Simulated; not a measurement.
Stretching the Ge1–O2 bond in GeO (multiplicity 1 held). Energies count from the point at 1.632 Å.


Restricted levels (R-, RO-) in cc, def2 and unpolarised 6-31G sets keep to the state of the molecule at rest. U- levels take the lowest unrestricted solution at each point, which mixes spins at long bonds. Levels need not reach the same state.

Correlated levels freeze the cores. Filled d and f shells under p-block atoms count as core.

Codes used: the program. Values without a source in brackets are computed.

### Question
One of these levels gives 212.32 kcal/mol for the energy at R = 6.530 Å. Which one is it?
A. U-HF/cc-pVDZ
B. R-HF/cc-pVDZ
C. R-CCSDT(Q)/cc-pVDZ
D. R-MP2/cc-pVDZ

### Answer
C, R-CCSDT(Q)/cc-pVDZ. The others give 180.60 (R-HF/cc-pVDZ), 62.25 (U-HF/cc-pVDZ), 252.40 (R-MP2/cc-pVDZ). At this distance restricted coupled cluster ends far too high, as do R-HF and R-MP2: this is a failure of these methods on a closed-shell reference, not the true energy of breaking the bond.

Doubts at one or more of the structures used: a restricted determinant that unrestricted orbitals would lower (R-HF/cc-pVDZ, R-MP2/cc-pVDZ, R-CCSDT(Q)/cc-pVDZ); a spin-contaminated determinant (U-HF/cc-pVDZ).
